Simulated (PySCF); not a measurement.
# Working out the ionisation energy of Po

Po [Xe] 4f14 5d10 6s2 6p4 (3P) → Po⁺ [Xe] 4f14 5d10 6s2 6p3 (4S). Computed with PySCF 2.14 in aug-cc-pVTZ-DK3 (9s8p6d3f, 84 functions), with scalar relativity by spin-free X2C-1e. Frozen: [Xe] 4f14 5d10. Energies in hartree (1 hartree = 27.21139 eV):

```json
{"part": "UHF", "Po (lower)": "-22189.246241", "Po⁺ (upper)": "-22188.979084"}
{"part": "MP2 opposite-spin", "Po (lower)": "-0.057361", "Po⁺ (upper)": "-0.037030"}
{"part": "MP2 same-spin", "Po (lower)": "-0.017502", "Po⁺ (upper)": "-0.014562"}
```

Task: What does Hartree-Fock give?

Result: (-22188.979084) − (-22189.246241) = 0.267157 hartree = 7.270 eV.

Task: What do MP2 and SCS-MP2 (6/5 opposite-spin, 1/3 same-spin) give?

Result: The opposite-spin parts differ by 0.553 eV and the same-spin parts by 0.080 eV. MP2: 7.270 + (0.553) + (0.080) = 7.903 eV. SCS-MP2: 7.270 + 1.2 × (0.553) + (0.080)/3 = 7.960 eV.

Reference: 8.418 eV (measured; NIST Atomic Spectra Database, ionization energies), between the lowest levels; spin-orbit coupling is absent from the calculation.

What remains against the reference includes basis incompleteness, the frozen core and correlation beyond second order.
